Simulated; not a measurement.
The numbers below are computed, except where a source is named.
All-electron atom: Ta I in [Xe] 4f14 5d1 6s2 7s2 (not the ground configuration).

Code: a radial shooting solver on a logarithmic mesh with Libxc functionals. Model: scalar-relativistic Kohn-Sham, PBE, spin-polarised, spherical densities, point nucleus; open shells are filled with parallel spins first (spin-orbit coupling, left out, can overturn this in heavy ions).

Energy parts (hartree):
total: -15604.0363
kinetic: 17147.8148
electron-nucleus: -38507.8203
Hartree: 6070.5816
exchange-correlation: -314.6124

Orbitals (lengths in bohr, moments of r in powers of bohr; r(max) is where P^2 peaks):
orbital,occ.,eigenvalue (hartree),r(max),<r>
1s up,1,-2476.355,0.01167,0.01866
1s down,1,-2476.355,0.01167,0.01866
2s up,1,-425.8588,0.06684,0.07894
2s down,1,-425.8571,0.06684,0.07894
2p up,3,-373.2193,0.05476,0.07057
2p down,3,-373.2180,0.05476,0.07057
3s up,1,-97.92312,0.1886,0.2048
3s down,1,-97.92280,0.1886,0.2048
3p up,3,-82.26936,0.1865,0.2049
3p down,3,-82.26895,0.1865,0.2049
3d up,5,-64.01785,0.1520,0.1856
3d down,5,-64.01684,0.1520,0.1856
4s up,1,-20.34446,0.4288,0.4587
4s down,1,-20.34316,0.4288,0.4588
4p up,3,-15.21085,0.4496,0.4877
4p down,3,-15.20966,0.4496,0.4877
4d up,5,-8.64316,0.4615,0.5232
4d down,5,-8.64168,0.4615,0.5231
4f up,7,-1.38574,0.4414,0.6377
4f down,7,-1.38165,0.4413,0.6359
5s up,1,-3.16168,0.9877,1.095
5s down,1,-3.14438,0.9863,1.093
5p up,3,-1.91396,1.120,1.276
5p down,3,-1.89089,1.118,1.273
5d up,1,-0.51830,1.498,1.873
5d down,0,-0.49097,1.495,1.885
6s up,1,-0.46783,2.495,2.798
6s down,1,-0.44996,2.513,2.829
7s up,1,-0.08454,6.483,7.019
7s down,1,-0.08315,6.562,7.092

The highest occupied level is 7s down at -2.263 eV. The configuration is held as typed, so some empty levels lie below it. Spin moment in Bohr magnetons: 1. The density falls to 0.001 e/bohr^3 at r = 5.46 bohr.

Run time: the run behind this took 0.28 s of wall time on one thread (processor not recorded).
